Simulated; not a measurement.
Trial structure: SiF(OH)3, start shape: tetrahedral.

```xyz
8

Si    -0.1635     0.0000     0.3717
F     -0.1635     0.0000     2.1391
O      1.5921     0.0000    -0.2490
H      2.2716     0.0000     0.4432
O     -1.0413     1.5204    -0.2490
H     -0.7270     1.8551    -1.1035
O     -1.0413    -1.5204    -0.2490
H     -0.7270    -1.8551    -1.1035
```
Charge 0, spin multiplicity 1.

Problem. Does this structure survive relaxation with PBE0/def2-TZVP, restricted, and what comes out?

Solution. After 17 energy evaluations the energy has fallen by 62.9 kcal/mol and the intended bonds are there, in a shape that is tetrahedral. The end point (Cs): first-order saddle, 111i cm⁻¹. The lowest imaginary mode moves mainly H8, H6. The symmetry of the start probably held the run here.
Displaced along the imaginary mode, the structure relaxes by a further 1.18 kcal/mol and now the bonds are those of the previous point, in a shape that is tetrahedral (now against before: another conformation, H–O–Si–O torsions 60/61/178/179° against 45/121/168°). The end point (C3): minimum.

Final geometry:
Bonds (Å): Si1–F2 1.594, Si1–O3 1.619, Si1–O5 1.619, Si1–O7 1.619, O3–H4 0.958, O5–H6 0.958, O7–H8 0.958; angles (°): F2–Si1–O3 109.0, F2–Si1–O5 109.0, F2–Si1–O7 109.1, O3–Si1–O5 109.9, O3–Si1–O7 109.9, O5–Si1–O7 109.9, Si1–O3–H4 118.5, Si1–O5–H6 118.5, Si1–O7–H8 118.5.

Bonds are judged by distance (1.2 times the sum of covalent radii, 1.32 for bridging hydrogen, 1.5 where pieces are held stiffly; atoms across a flat four-ring of two O, N, S or halogen bridges, and doubly bridged s-block atoms, are not joined).
